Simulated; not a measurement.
# Nudged elastic band run: CH₄O₂SSn

input.yaml

```yaml
crystal:
  periodic: [false, false, false]
  atoms:
    - { symbol: O, position_ang: [-1.901194, -0.411577, 1.357868] }
    - { symbol: C, position_ang: [-0.784229, 0.011212, 1.182943] }
    - { symbol: S, position_ang: [-0.033748, 1.206748, 2.333807] }
    - { symbol: Sn, position_ang: [0.435031, -0.631051, -0.604694] }
    - { symbol: O, position_ang: [0.017013, 0.581453, -2.161944] }
    - { symbol: H, position_ang: [1.14665, 1.29867, 1.659335] }
    - { symbol: H, position_ang: [2.129818, -0.344324, -0.392829] }
    - { symbol: H, position_ang: [0.006283, -2.268048, -0.989743] }
    - { symbol: H, position_ang: [-0.927225, 0.510418, -2.401943] }
basis:
  gaussian: { orbitals: def2-SVP }
hamiltonian:
  xc: pbe
neb:
  order_check: false
  images: 5
  f_tol: 0.05
  max_iterations: 60
  final_atoms:
    - { symbol: O, position_ang: [-1.46371685, 1.30020238, 2.47581145] }
    - { symbol: C, position_ang: [-0.86851826, 0.82836775, 1.53988599] }
    - { symbol: S, position_ang: [-0.190545, -0.8653914, 1.57808839] }
    - { symbol: Sn, position_ang: [0.8959459, -0.90220484, -0.63979577] }
    - { symbol: O, position_ang: [0.12095226, 0.67363761, -1.63574846] }
    - { symbol: H, position_ang: [-0.69094243, 1.35325452, 0.56140074] }
    - { symbol: H, position_ang: [2.56914232, -0.5096832, -0.55168542] }
    - { symbol: H, position_ang: [0.50519429, -2.39977883, -1.41366075] }
    - { symbol: H, position_ang: [-0.78911324, 0.475097, -1.93149618] }
  initial_path:
    images:
      - { positions_ang: [[-1.901194, -0.411577, 1.357868], [-0.784229, 0.011212, 1.182943], [-0.033748, 1.206748, 2.333807], [0.435031, -0.631051, -0.604694], [0.017013, 0.581453, -2.161944], [1.14665, 1.29867, 1.659335], [2.129818, -0.344324, -0.392829], [0.006283, -2.268048, -0.989743], [-0.927225, 0.510418, -2.401943]] }
      - { positions_ang: [[-1.81109374, -0.27528659, 1.40959315], [-0.68449798, 0.0345808, 1.21668163], [0.17910479, 1.02548941, 2.40301301], [0.40726891, -0.59109287, -0.60356844], [-0.15678138, 0.58822101, -2.12048232], [0.73400269, 1.3184139, 1.63548723], [2.10201691, -0.34426771, -0.46181037], [-0.0314177, -2.23874623, -0.95643031], [-0.6502035, 0.43618927, -2.53968358]] }
      - { positions_ang: [[-1.72099348, -0.13899618, 1.46131831], [-0.58476696, 0.0579496, 1.25042026], [0.39195759, 0.84423082, 2.47221902], [0.37950682, -0.55113474, -0.60244288], [-0.33057576, 0.59498902, -2.07902063], [0.32135538, 1.3381578, 1.61163945], [2.07421582, -0.34421141, -0.53079175], [-0.0691184, -2.20944446, -0.92311762], [-0.37318201, 0.36196055, -2.67742416]] }
      - { positions_ang: [[-1.63089321, -0.00270577, 1.51304346], [-0.48503594, 0.0813184, 1.28415889], [0.60481038, 0.66297223, 2.54142504], [0.35174473, -0.51117661, -0.60131731], [-0.50437014, 0.60175703, -2.03755895], [-0.09129193, 1.35790169, 1.58779168], [2.04641472, -0.34415512, -0.59977312], [-0.10681909, -2.18014269, -0.88980494], [-0.09616051, 0.28773182, -2.81516475]] }
      - { positions_ang: [[-1.57516776, 0.43159695, 1.83396612], [-0.61286338, 0.33033485, 1.36940126], [0.33969192, 0.15351769, 2.22031282], [0.53314512, -0.64151935, -0.61414347], [-0.29592934, 0.62571723, -1.90362212], [-0.29117543, 1.35635264, 1.24566137], [2.22065726, -0.39933115, -0.58374389], [0.09718537, -2.25335474, -1.06442354], [-0.32714476, 0.35018688, -2.52060856]] }
      - { positions_ang: [[-1.5194423, 0.86589967, 2.15488879], [-0.74069082, 0.5793513, 1.45464363], [0.07457346, -0.35593685, 1.8992006], [0.71454551, -0.7718621, -0.62696962], [-0.08748854, 0.64967742, -1.76968529], [-0.49105893, 1.35480358, 0.90353106], [2.39489979, -0.45450717, -0.56771465], [0.30118983, -2.32656679, -1.23904214], [-0.558129, 0.41264194, -2.22605237]] }
      - { positions_ang: [[-1.46371685, 1.30020238, 2.47581145], [-0.86851826, 0.82836775, 1.53988599], [-0.190545, -0.8653914, 1.57808839], [0.8959459, -0.90220484, -0.63979577], [0.12095226, 0.67363761, -1.63574846], [-0.69094243, 1.35325452, 0.56140074], [2.56914232, -0.5096832, -0.55168542], [0.50519429, -2.39977883, -1.41366075], [-0.78911324, 0.475097, -1.93149618]] }
```

Command:

```bash
$ dft run input.yaml --threads 2 --pin off --max-ram 3072MiB --backend cpu --events-out ev --progress --plain --runs-dir out
```

Output, in part (warnings, iteration lines):

```
NEB end point (image 0): max|allowed force component| = 8.100e-3 eV/Å (the criterion of neb.relax_end_points is 1.000e-2)
NEB end point (image 6): max|allowed force component| = 1.477e-2 eV/Å (the criterion of neb.relax_end_points is 1.000e-2)
NEB iter   1: max|band force component| = 5.483e1 eV/Å  barrier→ = 17.4552 eV  barrier← = 18.2445 eV  Δτ_max = 0.1992 Å  (207 SCF iters)
NEB iter   2: max|band force component| = 1.306e1 eV/Å  barrier→ = 5.2310 eV  barrier← = 6.0204 eV  Δτ_max = 0.2000 Å  (183 SCF iters)
NEB iter   3: max|band force component| = 7.034e0 eV/Å  barrier→ = 2.6879 eV  barrier← = 3.4773 eV  Δτ_max = 0.2000 Å  (184 SCF iters)
NEB iter   4: max|band force component| = 4.078e0 eV/Å  barrier→ = 2.4004 eV  barrier← = 3.1898 eV  Δτ_max = 0.2000 Å  (187 SCF iters)
NEB iter   5: max|band force component| = 5.196e0 eV/Å  barrier→ = 2.7275 eV  barrier← = 3.5168 eV  Δτ_max = 0.1011 Å  (181 SCF iters)
NEB iter   6: max|band force component| = 3.738e0 eV/Å  barrier→ = 2.6571 eV  barrier← = 3.4464 eV  Δτ_max = 0.1002 Å  (179 SCF iters)
NEB iter   7: max|band force component| = 4.828e0 eV/Å  barrier→ = 2.0730 eV  barrier← = 2.8624 eV  Δτ_max = 0.0498 Å  (168 SCF iters)
NEB iter   8: max|band force component| = 4.754e0 eV/Å  barrier→ = 1.7861 eV  barrier← = 2.5755 eV  Δτ_max = 0.0252 Å  (158 SCF iters)
NEB iter   9: max|band force component| = 4.339e0 eV/Å  barrier→ = 1.6208 eV  barrier← = 2.4102 eV  Δτ_max = 0.0498 Å  (157 SCF iters)
NEB iter  10: max|band force component| = 3.381e0 eV/Å  barrier→ = 1.3768 eV  barrier← = 2.1662 eV  Δτ_max = 0.1014 Å  (158 SCF iters)
NEB iter  11: max|band force component| = 2.285e0 eV/Å  barrier→ = 1.0678 eV  barrier← = 1.8572 eV  Δτ_max = 0.1992 Å  (167 SCF iters)
NEB iter  12: max|band force component| = 1.301e0 eV/Å  barrier→ = 0.7141 eV  barrier← = 1.5035 eV  Δτ_max = 0.2000 Å  (177 SCF iters)
NEB iter  13: max|band force component| = 6.593e0 eV/Å  barrier→ = 0.4763 eV  barrier← = 1.2656 eV  Δτ_max = 0.1016 Å  (181 SCF iters)
NEB iter  14: max|band force component| = 3.272e0 eV/Å  barrier→ = 0.4738 eV  barrier← = 1.2632 eV  Δτ_max = 0.1018 Å  (170 SCF iters)
NEB iter  15: max|band force component| = 9.720e-1 eV/Å  barrier→ = 0.4822 eV  barrier← = 1.2716 eV  Δτ_max = 0.2000 Å  (157 SCF iters)
NEB iter  16: max|band force component| = 2.729e0 eV/Å  barrier→ = 0.4461 eV  barrier← = 1.2355 eV  Δτ_max = 0.1017 Å  (169 SCF iters)
NEB iter  17: max|band force component| = 1.283e0 eV/Å  barrier→ = 0.4016 eV  barrier← = 1.1909 eV  Δτ_max = 0.2000 Å  (159 SCF iters)
NEB iter  18: max|band force component| = 2.006e0 eV/Å  barrier→ = 0.5661 eV  barrier← = 1.3555 eV  Δτ_max = 0.1011 Å  (176 SCF iters)
NEB iter  19: max|band force component| = 1.837e0 eV/Å  barrier→ = 0.8893 eV  barrier← = 1.6787 eV  Δτ_max = 0.1011 Å  (164 SCF iters)
NEB iter  20: max|band force component| = 6.103e0 eV/Å  barrier→ = 1.1589 eV  barrier← = 1.9483 eV  Δτ_max = 0.0507 Å  (157 SCF iters)
NEB iter  21: max|band force component| = 1.267e0 eV/Å  barrier→ = 1.2241 eV  barrier← = 2.0135 eV  Δτ_max = 0.1010 Å  (153 SCF iters)
NEB iter  22: max|band force component| = 8.147e-1 eV/Å  barrier→ = 1.2670 eV  barrier← = 2.0564 eV  Δτ_max = 0.1031 Å  (158 SCF iters)
NEB iter  23: max|band force component| = 1.411e0 eV/Å  barrier→ = 1.4125 eV  barrier← = 2.2019 eV  Δτ_max = 0.0501 Å  (157 SCF iters)
NEB iter  24: max|band force component| = 8.135e-1 eV/Å  barrier→ = 1.4319 eV  barrier← = 2.2213 eV  Δτ_max = 0.0251 Å  (150 SCF iters)
NEB iter  25: max|band force component| = 6.595e-1 eV/Å  barrier→ = 1.4785 eV  barrier← = 2.2679 eV  Δτ_max = 0.0501 Å  (151 SCF iters)
NEB iter  26: max|band force component| = 6.661e-1 eV/Å  barrier→ = 1.4880 eV  barrier← = 2.2774 eV  Δτ_max = 0.0250 Å  (149 SCF iters)
NEB iter  27: max|band force component| = 7.005e-1 eV/Å  barrier→ = 1.5085 eV  barrier← = 2.2979 eV  Δτ_max = 0.0250 Å  (152 SCF iters)
NEB iter  28: max|band force component| = 7.482e-1 eV/Å  barrier→ = 1.5393 eV  barrier← = 2.3287 eV  Δτ_max = 0.0501 Å  (152 SCF iters)
NEB iter  29: max|band force component| = 8.092e-1 eV/Å  barrier→ = 1.5956 eV  barrier← = 2.3850 eV  Δτ_max = 0.0501 Å  (153 SCF iters)
NEB iter  30: max|band force component| = 7.907e-1 eV/Å  barrier→ = 1.6053 eV  barrier← = 2.3947 eV  Δτ_max = 0.1007 Å  (151 SCF iters)
NEB iter  31: max|band force component| = 9.911e-1 eV/Å  barrier→ = 1.5218 eV  barrier← = 2.3112 eV  Δτ_max = 0.2000 Å  (159 SCF iters)
NEB iter  32: max|band force component| = 2.767e0 eV/Å  barrier→ = 0.9573 eV  barrier← = 1.7467 eV  Δτ_max = 0.1039 Å  (162 SCF iters)
NEB iter  33: max|band force component| = 1.213e0 eV/Å  barrier→ = 0.6353 eV  barrier← = 1.4246 eV  Δτ_max = 0.2000 Å  (162 SCF iters)
NEB iter  34: max|band force component| = 7.283e-1 eV/Å  barrier→ = 0.2404 eV  barrier← = 1.0297 eV  Δτ_max = 0.2000 Å  (156 SCF iters)
NEB iter  35: max|band force component| = 5.063e-1 eV/Å  barrier→ = 0.0312 eV  barrier← = 0.8206 eV  Δτ_max = 0.1967 Å  (154 SCF iters)
NEB iter  36: max|band force component| = 2.856e-1 eV/Å  barrier→ = 0.0145 eV  barrier← = 0.8039 eV  CI = image 1  Δτ_max = 0.1992 Å  (154 SCF iters)
NEB iter  37: max|band force component| = 2.534e-1 eV/Å  barrier→ = 0.0154 eV  barrier← = 0.8048 eV  CI = image 1  Δτ_max = 0.1990 Å  (153 SCF iters)
NEB iter  38: max|band force component| = 1.877e0 eV/Å  barrier→ = 0.0236 eV  barrier← = 0.8129 eV  CI = image 1  Δτ_max = 0.1001 Å  (150 SCF iters)
NEB iter  39: max|band force component| = 4.111e-1 eV/Å  barrier→ = 0.0287 eV  barrier← = 0.8181 eV  CI = image 1  Δτ_max = 0.1992 Å  (149 SCF iters)
NEB iter  40: max|band force component| = 6.225e-1 eV/Å  barrier→ = 0.0540 eV  barrier← = 0.8434 eV  CI = image 1  Δτ_max = 0.1010 Å  (159 SCF iters)
NEB iter  41: max|band force component| = 1.128e0 eV/Å  barrier→ = 0.0989 eV  barrier← = 0.8883 eV  CI = image 1  Δτ_max = 0.0505 Å  (151 SCF iters)
NEB iter  42: max|band force component| = 8.340e-1 eV/Å  barrier→ = 0.1429 eV  barrier← = 0.9322 eV  CI = image 1  Δτ_max = 0.0502 Å  (148 SCF iters)
NEB iter  43: max|band force component| = 9.386e-1 eV/Å  barrier→ = 0.1736 eV  barrier← = 0.9629 eV  CI = image 1  Δτ_max = 0.0506 Å  (147 SCF iters)
NEB iter  44: max|band force component| = 1.007e0 eV/Å  barrier→ = 0.2092 eV  barrier← = 0.9985 eV  CI = image 1  Δτ_max = 0.1021 Å  (147 SCF iters)
NEB iter  45: max|band force component| = 1.151e0 eV/Å  barrier→ = 0.2635 eV  barrier← = 1.0528 eV  CI = image 1  Δτ_max = 0.1980 Å  (150 SCF iters)
NEB iter  46: max|band force component| = 1.416e0 eV/Å  barrier→ = 0.3779 eV  barrier← = 1.1672 eV  CI = image 1  Δτ_max = 0.1975 Å  (166 SCF iters)
NEB iter  47: max|band force component| = 1.794e0 eV/Å  barrier→ = 0.6087 eV  barrier← = 1.3980 eV  CI = image 1  Δτ_max = 0.2000 Å  (163 SCF iters)
NEB iter  48: max|band force component| = 1.904e0 eV/Å  barrier→ = 0.6204 eV  barrier← = 1.4098 eV  CI = image 1  Δτ_max = 0.1002 Å  (168 SCF iters)
NEB iter  49: max|band force component| = 1.951e0 eV/Å  barrier→ = 0.6158 eV  barrier← = 1.4052 eV  CI = image 1  Δτ_max = 0.1041 Å  (151 SCF iters)
NEB iter  50: max|band force component| = 1.970e0 eV/Å  barrier→ = 0.6145 eV  barrier← = 1.4039 eV  CI = image 1  Δτ_max = 0.0505 Å  (152 SCF iters)
NEB iter  51: max|band force component| = 2.003e0 eV/Å  barrier→ = 0.6255 eV  barrier← = 1.4149 eV  CI = image 1  Δτ_max = 0.1010 Å  (146 SCF iters)
NEB iter  52: max|band force component| = 2.167e0 eV/Å  barrier→ = 0.7159 eV  barrier← = 1.5053 eV  CI = image 1  Δτ_max = 0.2000 Å  (149 SCF iters)
NEB iter  53: max|band force component| = 2.265e0 eV/Å  barrier→ = 0.8007 eV  barrier← = 1.5900 eV  CI = image 1  Δτ_max = 0.2000 Å  (166 SCF iters)
NEB iter  54: max|band force component| = 2.541e0 eV/Å  barrier→ = 1.2014 eV  barrier← = 1.9908 eV  CI = image 1  Δτ_max = 0.2000 Å  (169 SCF iters)
NEB iter  55: max|band force component| = 2.498e0 eV/Å  barrier→ = 1.3240 eV  barrier← = 2.1134 eV  CI = image 1  Δτ_max = 0.2000 Å  (160 SCF iters)
NEB iter  56: max|band force component| = 2.379e0 eV/Å  barrier→ = 1.5205 eV  barrier← = 2.3099 eV  CI = image 1  Δτ_max = 0.2000 Å  (169 SCF iters)
NEB iter  57: max|band force component| = 2.429e0 eV/Å  barrier→ = 1.9007 eV  barrier← = 2.6901 eV  CI = image 1  Δτ_max = 0.1989 Å  (167 SCF iters)
NEB iter  58: max|band force component| = 2.338e0 eV/Å  barrier→ = 1.9947 eV  barrier← = 2.7841 eV  CI = image 1  Δτ_max = 0.2000 Å  (171 SCF iters)
NEB iter  59: max|band force component| = 2.605e0 eV/Å  barrier→ = 1.9325 eV  barrier← = 2.7218 eV  CI = image 1  Δτ_max = 0.2000 Å  (168 SCF iters)
NEB iter  60: max|band force component| = 2.450e0 eV/Å  barrier→ = 1.8509 eV  barrier← = 2.6402 eV  CI = image 1  Δτ_max = 0.1989 Å  (159 SCF iters)
Error: NEB band did not converge after 60 iterations: max|band force component| = 2.45e0 eV/Å (threshold 5.0e-2); raise `neb.max_iterations` in a new run, which can start from the last band evaluated (`neb.initial_path`, with `crystal.atoms` and `neb.final_atoms` set to its first and last images), …
```

It did not converge within its limit. The band didn't meet its force threshold, so its energies are provisional: the largest band force was still 2.45 eV/Å, and over the last iterations the top moved between 1.85 and 1.99 eV. Neighbouring images lie up to 4.1 Å apart, so the band is torn or far too coarse. Inner images lie below an end point, which means an intermediate or an end that isn't the lowest structure nearby. The orbitals stay closed-shell, which can raise the energy where a bond breaks towards radicals; this wasn't checked here.

Final band (atoms are numbered from 1 in the order of the input):

```tsv
image	path coordinate (Å)	energy (kcal/mol)	C2–Sn4 (Å)	S3–H6 (Å)	C2–H6 (Å)
0	0.00	0.0	2.26	1.36	2.37
1	3.09	42.7	2.49	1.36	2.88
2	7.15	-6.1	4.56	1.36	4.73
3	11.23	-4.9	3.99	1.36	2.82
4	15.30	-0.3	4.41	1.38	2.52
5	19.43	-20.3	3.26	2.44	1.12
6	23.56	-18.2	3.30	2.49	1.12
```

Time of the run: 6.5 min on 2 threads of Intel(R) Xeon(R) Platinum 8488C (Sapphire Rapids) (shared host), peak memory 0.17 GiB.
